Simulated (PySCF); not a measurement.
Members of one family of related compounds. Method used: TDDFT CAM-B3LYP/def2-SVPD, vertical, gas phase, core orbitals frozen in the response, def2 core potentials past Kr (PySCF). Geometries: PBE0-D3(BJ)/def2-SVP; one conformer of each isolated species. Triplets are in the Tamm–Dancoff approximation. Atoms past krypton carry core potentials; spin–orbit coupling is left out.

Question: Rank by computed HOMO energy, lowest first.
A. trans-Hf(PH3)2Cl4 (`[PH3]->[Hf](<-[PH3])([Cl])([Cl])([Cl])[Cl]`)
B. cis-Hf(NH3)2Cl4 (`[NH3]->[Hf](<-[NH3])([Cl])([Cl])([Cl])[Cl]`)
C. trans-Hf(NCMe)2Cl4 (`CC#[N]->[Hf]([Cl])([Cl])([Cl])([Cl])<-[N]#CC`)
D. cis-Hf(H2O)2Cl4 (`[OH2]->[Hf](<-[OH2])([Cl])([Cl])([Cl])[Cl]`)

Answer: D (-10.02 eV), B (-9.82 eV), A (-9.49 eV), C (-8.51 eV).

```
                                      SMILES  HOMO (eV)  α (au)  gap (eV)  LUMO (eV)  T1 (eV)  first f ≥ 0.01 (nm)         S1 mainly
  [OH2]->[Hf](<-[OH2])([Cl])([Cl])([Cl])[Cl]     -10.02   111.8      9.40      -0.63     5.68                  202       H-1→L (70%)
  [NH3]->[Hf](<-[NH3])([Cl])([Cl])([Cl])[Cl]      -9.82   119.8      9.27      -0.55     5.67                  203         H→L (92%)
  [PH3]->[Hf](<-[PH3])([Cl])([Cl])([Cl])[Cl]      -9.49   156.1      8.35      -1.15     4.80                  240  H-1→L/L+1 (≥64%)
CC#[N]->[Hf]([Cl])([Cl])([Cl])([Cl])<-[N]#CC      -8.51   164.3      7.55      -0.96     4.43                  232    H→L/L+1 (≥96%)
```

H and L stand for HOMO and LUMO. A slash joins orbitals within 0.01 eV of each other, whose weights are summed (≥ marks a lower bound).

- `[OH2]->[Hf](<-[OH2])([Cl])([Cl])([Cl])[Cl]`: for S1 the Löwdin share of hafnium is at most 5% in HOMO-1 and 67% in LUMO (ligand-to-metal charge transfer by this measure).
- `[NH3]->[Hf](<-[NH3])([Cl])([Cl])([Cl])[Cl]`: for S1 the Löwdin share of hafnium is at most 4% in HOMO and 64% in LUMO (ligand-to-metal charge transfer by this measure).
- `[PH3]->[Hf](<-[PH3])([Cl])([Cl])([Cl])[Cl]`: for S1 the Löwdin share of hafnium is at most 2% in HOMO-1 and 56% in LUMO+1.
- `CC#[N]->[Hf]([Cl])([Cl])([Cl])([Cl])<-[N]#CC`: for S1 the Löwdin share of hafnium is at most 1% in HOMO and 38% in LUMO.

Cost: 4 timed runs behind this (TDDFT CAM-B3LYP/def2-SVPD; inputs of 11 to 17 atoms) took 4.9 to 15 min of wall time each, on one thread of various Arm Neoverse and Intel Xeon processors. The hosts were shared, so the times are rough.
